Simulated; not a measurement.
Relaxations of different proposals for one formula. C4H9Si, drawn as C=C[Si](C)C. Multiplicity 2 throughout.

Atoms are numbered as in this geometry, which each start damages in one way:

```xyz
14

C      2.3526    -0.6269    -0.1292
C      1.5062     0.4121    -0.1034
Si    -0.3120     0.3192    -0.4433
C     -1.3541     1.6361     0.4542
C     -1.0959    -1.4129    -0.3802
H      2.0077    -1.6390    -0.2460
H      3.4180    -0.5037    -0.0058
H      1.9318     1.4027     0.0109
H     -2.2263     1.9278    -0.1229
H     -1.7005     1.2634     1.4184
H     -0.7663     2.5323     0.6379
H     -0.9709    -1.8540     0.6067
H     -0.6301    -2.0775    -1.1001
H     -2.1603    -1.3798    -0.5973
```
Charge 0, spin multiplicity 2.

Calculation: PBE0/def2-TZVP, unrestricted as run.

```
                               start  first stationary point                                                                               final structure  point group  ΔE (kcal/mol)
-  ---------------------------------  ----------------------  --------------------------------------------------------------------------------------------  -----------  -------------
A     bond C4-H10 stretched by 0.5 A                 minimum                                                                                    same bonds           C1            0.0
B  positions of C2 and Si3 exchanged                 minimum  lost C–C, C–H, Si–C, Si–C; formed C–Si, C–C, C–C, Si–H (bonds: 2 C–C, 8 C–H, 2 C–Si, 1 H–Si)           Cs           25.2
C     all coordinates scaled by 1.25                 minimum                                                                                    same bonds           C1            0.0
D     all coordinates scaled by 0.88                 minimum                                                                                    same bonds           C1            0.0
```

ΔE is the electronic energy of the final structure above the lowest one found. Bonds are judged by distance (1.2 times the sum of covalent radii, 1.32 for bridging hydrogen, 1.5 where pieces are held stiffly; atoms across a flat four-ring of two O, N, S or halogen bridges, and doubly bridged s-block atoms, are not joined). A few starts can't show that the lowest structure is among them.
